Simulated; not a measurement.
C3H5 (1-propenyl radical, CH3-CH=CH, not allyl), doublet (typed; the unrestricted solution is spin-contaminated), geometry from GFN2-xTB. The RPA correlation is added to an unrestricted Hartree-Fock reference, with the three carbon 1s cores frozen.

The input:
Input:
```yaml
crystal:
  periodic: [false, false, false]
  atoms:
    - {symbol: C, position_ang: [1.32517045, 0.17996425, -0.00948946]}
    - {symbol: C, position_ang: [0.06095864, 0.44136230, -0.01602886]}
    - {symbol: H, position_ang: [2.25652235, 0.69360547, -0.03009773]}
    - {symbol: H, position_ang: [-0.31124892, 1.47566041, -0.05242127]}
    - {symbol: C, position_ang: [-1.04589578, -0.57280156, 0.02299841]}
    - {symbol: H, position_ang: [-0.64250733, -1.58055333, 0.05836424]}
    - {symbol: H, position_ang: [-1.67008190, -0.40821458, 0.90058097]}
    - {symbol: H, position_ang: [-1.67408412, -0.47164793, -0.86130678]}
basis:
  gaussian:
    orbitals: def2-SVP
magnetization: {spin_polarized: true, initial_magnetization: 1}
correlation: {method: rpa}
```

### Question
What is the computed total energy (unnamed code with RPA/def2-SVP)?

### Answer
-116.801128 Ha

### Question
Estimate the number of basis functions that RPA/def2-SVP returns for this input.

### Answer
67

### Question
What SCF-reference <S^2> does RPA/def2-SVP give?

### Answer
0.919
